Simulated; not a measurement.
A run on CH₉N₃OZr, SMILES `C[O][Zr]([NH2])([NH2])[NH2]` with other settings.

```yaml
crystal:
  periodic: [false, false, false]
  atoms:
    - {symbol: C, position_ang: [-0.678839, -1.836027, 1.925217]}
    - {symbol: O, position_ang: [-0.338318, -0.908894, 0.953807]}
    - {symbol: Zr, position_ang: [0.139988, 0.380118, -0.398400]}
    - {symbol: N, position_ang: [1.095427, -0.507660, -1.978735]}
    - {symbol: N, position_ang: [1.396132, 1.818139, 0.344913]}
    - {symbol: N, position_ang: [-1.512703, 1.336446, -1.141649]}
    - {symbol: H, position_ang: [-0.110195, -2.764216, 1.795013]}
    - {symbol: H, position_ang: [-1.746124, -2.081081, 1.873390]}
    - {symbol: H, position_ang: [-0.467906, -1.445893, 2.927784]}
    - {symbol: H, position_ang: [1.946489, -0.167821, -2.404335]}
    - {symbol: H, position_ang: [0.877000, -1.411218, -2.376185]}
    - {symbol: H, position_ang: [2.142455, 1.671209, 1.010879]}
    - {symbol: H, position_ang: [1.284663, 2.812317, 0.203044]}
    - {symbol: H, position_ang: [-1.703394, 1.482132, -2.123162]}
    - {symbol: H, position_ang: [-2.324673, 1.622460, -0.611570]}
basis:
  gaussian: {orbitals: cc-pVTZ-DK, fitting: {mean_field: cc-pVTZ-jkfit}}
hamiltonian: {xc: {name: B97}}
accuracy: high
output: {forces: true}
```

```sh
$ dft run in.yaml --threads 4 --pin off --events-out ev --progress --plain --max-ram 11315MiB
```

Output, abridged:

```
Functional definition: B97
Error: <dir> the basis set cc-pVTZ-JKFIT has no functions for Zr
```
